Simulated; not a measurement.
A set of 12 reactions (redistribution), with CCSD(T)/CBS values in kJ/mol:

```tsv
reaction	ΔE
`[SiH3][Si]1(Cl)C=C1` + `F[CH](F)[AlH2]` → `Cl[SiH]1C=C1` + `F[CH](F)[AlH][SiH3]`	2.6
`COB(N)O[SiH3]` + `BN(C)C=C` → `BN([SiH3])C=C` + `COB(N)OC`	92.5
`CC(=O)[O][Ge]([F])([F])[F]` + `CBF` → `[F][Ge]([F])([F])[F]` + `CBOC(C)=O`	19.2
`[CH3][AlH][Se]C` + `C[SiH2][NH][AlH2]` → `[CH3][AlH][NH][SiH2]C` + `C[Se][AlH2]`	-0.1
`COB(Br)C(C)C` + `C[CH2][Mg][OH]` → `COB(O)C(C)C` + `C[CH2][Mg][Br]`	-134.5
`O[SiH](F)S[SiH2]Cl` + `O[SiH2][GeH3]` → `O[SiH](O)S[SiH2]Cl` + `F[SiH2][GeH3]`	-1.1
`N[SiH](F)[SiH2][SiH3]` + `N[SiH2]N[SiH](N)O` → `N[Si@H](O)N[Si@@H](N)F` + `N[SiH2][SiH2][SiH3]`	-10.4
`C[N](C)[GaH][Br]` + `[F][Zr]([SH])([Cl])[Cl]` → `[Cl][GaH][Br]` + `C[N](C)[Zr]([F])([SH])[Cl]`	3.9
`[CH3][Nb](=[NH])([OH])[Cl]` + `[O]=[Mo]([OH])([OH])([F])[F]` → `[CH3][Nb](=[NH])([F])[Cl]` + `[O]=[Mo]([OH])([OH])([OH])[F]`	-24.0
`COB(N)O` + `BOCN` → `COB(N)N` + `BOCO`	50.8
`C[O][GeH]([F])[Cl]` + `OC(F)([SiH3])[SeH]` → `C[O][Ge]([F])([Cl])[SeH]` + `OC(F)[SiH3]`	-108.3
`C[CH2][AlH][CH2]C` + `ClB(Cl)I` → `C[CH2][AlH][I]` + `CCB(Cl)Cl`	-143.4
```

Isolated molecules relaxed with PBE0-D4/def2-TZVP; ΔE leaves out vibrations. CCSD(T)/CBS adds triple-zeta CCSD(T) − MP2 to the extrapolated MP2 energy (def2 sets, frozen cores). This one scheme is used for every species. Functionals use def2-TZVPP. B3LYP here is the variant with VWN-RPA as its local correlation; programs differ in this. def2 core potentials past Kr. For Br, Ga, Ge, I, Mg, Mo, Nb, Se, Zr outer-core shells are correlated without core-valence functions, which leaves a few kJ/mol of doubt a bond. Scalar relativity is left out up to krypton. Each species was taken in one conformer, which may not be the lowest. Close contacts that the SMILES don't draw, and that count in the energies: Al···F 1.96 Å in `F[CH](F)[AlH2]`; Al···F 1.99 Å in `F[CH](F)[AlH][SiH3]`; Ge···O 2.15 Å in `CC(=O)[O][Ge]([F])([F])[F]`.

(1) Give the mean, mean absolute and largest difference (level minus CCSD(T)/CBS, kJ/mol) for: r2SCAN-D4, PBE0-D4, ωB97M-V, B2PLYP, PBE, r2SCAN, PBE0, B3LYP, HF/def2-TZVPP, MP2/def2-TZVPP, CCSD(T)/def2-TZVPP, HF/def2-QZVPP, MP2/def2-QZVPP, SCS-MP2/def2-QZVPP. (Estimate.)

The largest T1 diagnostic in the set is 0.024, for `[O]=[Mo]([OH])([OH])([OH])[F]` (customary mark 0.02).

CCSD(T)/CBS is a level of theory with its own doubt, and the functionals carry their triple-zeta basis error, so these figures describe this set and don't rank the functionals.

Results:

(1) The program gave:
| level | mean | mean absolute | largest |
| --- | --- | --- | --- |
| r2SCAN-D4 | -0.1 | 2.2 | -10.5 |
| PBE0-D4 | -1.6 | 2.6 | -11.7 |
| ωB97M-V | -0.9 | 2.3 | -10.2 |
| B2PLYP | -1.0 | 2.1 | -8.4 |
| PBE | 0.3 | 3.5 | 10.7 |
| r2SCAN | -0.3 | 2.2 | -11.4 |
| PBE0 | -2.3 | 2.9 | -15.1 |
| B3LYP | -2.1 | 3.2 | -13.3 |
| HF/def2-TZVPP | -9.3 | 10.2 | -40.9 |
| MP2/def2-TZVPP | 0.8 | 2.1 | -6.2 |
| CCSD(T)/def2-TZVPP | -0.9 | 1.7 | -5.9 |
| HF/def2-QZVPP | -9.0 | 10.0 | -39.8 |
| MP2/def2-QZVPP | 1.4 | 2.2 | 6.9 |
| SCS-MP2/def2-QZVPP | 0.2 | 1.9 | -6.1 |

Wall times of runs on species here (4 to 18 atoms): PBE0-D4/def2-TZVPP single point (48 runs), 0.8 to 15 s each on 2 to 8 threads, plus one NVIDIA H100 GPU for 11 of the runs; B97M-V/def2-TZVPP single point (36 runs), 1.6 to 25 s each on 2 to 8 threads, plus one NVIDIA H100 GPU for 6 of the runs; wB97M-V/def2-TZVPP single point (48 runs), 2.5 to 39 s each on 2 to 8 threads, plus one NVIDIA H100 GPU for 11 of the runs; MP2/def2-QZVPP single point (44 runs), 4.5 to 42 s each on 2 to 8 threads, plus one NVIDIA H100 GPU for 14 of the runs; PBE0-D4/def2-TZVP relaxation (47 runs), 6 s to 3.9 min each on 2 to 8 threads, plus one NVIDIA H100 GPU for 14 of the runs; PBE0-D4/def2-TZVP vibrational analysis (33 runs), 7 s to 5 min each on 2 to 8 threads, plus one NVIDIA H100 GPU for 4 of the runs. They ran on various AMD EPYC, Arm Neoverse and Intel Xeon processors (where recorded). Some hosts and some GPUs were shared with other jobs. The program was a development build.
